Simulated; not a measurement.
Results of a calculation; reference values are marked as such.
Bk LXXXV, configuration [Ne] 3s2 3p1 (the NIST ground configuration).

Level of theory: non-relativistic Kohn-Sham, PBE, spin-polarised, spherical densities, point nucleus; open shells are filled with parallel spins first (spin-orbit coupling, left out, can overturn this in heavy ions); relativity is left out, which matters for an element this heavy (a radial shooting solver on a logarithmic mesh with Libxc functionals).

Energy parts (Ry):
total: -38566.4910
kinetic: 38565.3787
electron-nucleus: -79286.2305
Hartree: 2514.6586
exchange-correlation: -360.2978

Orbitals (lengths in bohr, moments of r in powers of bohr; r(max) is where P^2 peaks):
| orbital | occ. | eigenvalue (Ry) | <r^2> | <r> | r(max) | <1/r> |
|---|---|---|---|---|---|---|
| 1s up | 1 | -8845.331 | 0.0003240 | 0.01558 | 0.01035 | 96.47 |
| 1s down | 1 | -8844.961 | 0.0003240 | 0.01558 | 0.01035 | 96.47 |
| 2s up | 1 | -2016.703 | 0.004821 | 0.06423 | 0.05553 | 23.24 |
| 2s down | 1 | -2016.384 | 0.004819 | 0.06422 | 0.05553 | 23.25 |
| 2p up | 3 | -1980.557 | 0.003524 | 0.05408 | 0.04291 | 23.23 |
| 2p down | 3 | -1980.140 | 0.003523 | 0.05408 | 0.04291 | 23.23 |
| 3s up | 1 | -855.8527 | 0.02516 | 0.1488 | 0.1429 | 9.983 |
| 3s down | 1 | -854.4040 | 0.02518 | 0.1489 | 0.1429 | 9.977 |
| 3p up | 1 | -842.3200 | 0.02245 | 0.1396 | 0.1329 | 9.939 |
| 3p down | 0 | -840.8579 | 0.02247 | 0.1397 | 0.1329 | 9.938 |

The highest occupied level is 3p up at -11460.3 eV. Virial ratio -V/T = 2.00003.

Time and hardware: the calculation behind this took 0.09 s on one thread (processor not recorded).
